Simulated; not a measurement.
**A barrier at the coupled-cluster level**

Start structure (C2H8AlNO, singlet), relaxed at PBE0-D4/def2-TZVP:

| atom | x (Å) | y (Å) | z (Å) |
| --- | --- | --- | --- |
| Al1 | 0.1544 | 0.4543 | -0.1108 |
| N2 | 1.8396 | 0.1960 | 0.3654 |
| O3 | -0.9459 | -0.8192 | 0.0572 |
| C4 | -0.8821 | -2.1349 | 0.5080 |
| H5 | 0.1134 | -2.4130 | 0.8811 |
| C6 | -0.4780 | 2.1436 | -0.8252 |
| H7 | 2.2247 | -0.6596 | 0.7300 |
| H8 | 2.5594 | 0.8969 | 0.3021 |
| H9 | -1.1394 | -2.8298 | -0.2997 |
| H10 | -1.5971 | -2.2934 | 1.3234 |
| H11 | -0.7083 | 2.0557 | -1.8912 |
| H12 | -1.3990 | 2.4602 | -0.3284 |
| H13 | 0.2583 | 2.9430 | -0.7119 |

The step: C₂H₈AlNO ([CH3][O][Al]([CH3])[NH2]) → C₂H₅AlO ([CH3][Al]1[CH2][O]1) + NH₃ (still joined by a long Al–N bond); bonds formed: Al1–C4, N2–H5; bonds broken: C4–H5; bonds weakened to dative contacts: Al1–N2. Program: an electronic-structure code. Basis: def2-TZVPP and def2-QZVPP. Cores are frozen in the correlated methods. Extrapolation: Hartree–Fock as exp(−7.88 √X), correlation as X^−2.97. Energies below are by CCSD(T) at an estimated basis limit (MP2 extrapolated from triple and quadruple zeta, plus CCSD(T) − MP2 in triple zeta).

Question: What are the electronic barrier and the energy of the step, from the start structure to the end structure? (To be estimated.)

Answer: Computed: Barrier 272.0 kJ/mol; step energy 182.7 kJ/mol (uphill); reverse barrier, their difference, 89.2 kJ/mol. Barrier and step energy count from the start structure, the reverse barrier from the end structure.

The saddle point: One imaginary mode of 1404i cm⁻¹.
```tsv
pair	start (Å)	saddle (Å)	end (Å)
Al1–C4	2.86	2.02	1.90
N2–H5	3.17	1.27	1.02
Al1–N2	1.77	1.92	2.04
C4–H5	1.10	1.58	2.92
```

Zero-point energy (harmonic, PBE0-D4): ZPE is 270.8 kJ/mol at the start and 260.9 kJ/mol at the saddle, so the barrier goes from 272.0 to 262.1 kJ/mol.

The T1 diagnostic stays at or below 0.014.

Labels in which every atom is bracketed show which atoms are joined, not bond orders.

For scale, one of the runs: CCSD(T)/def2-TZVPP, 278 basis functions, launched by `dft run in.yaml --threads 8 --pin off --events-out ev --progress --plain --max-ram 19148MiB`. The run took 63 s on 8 CPU threads of a Oxide Virtual Turin-like (shared host), with 7.9 GiB of host memory at its peak.
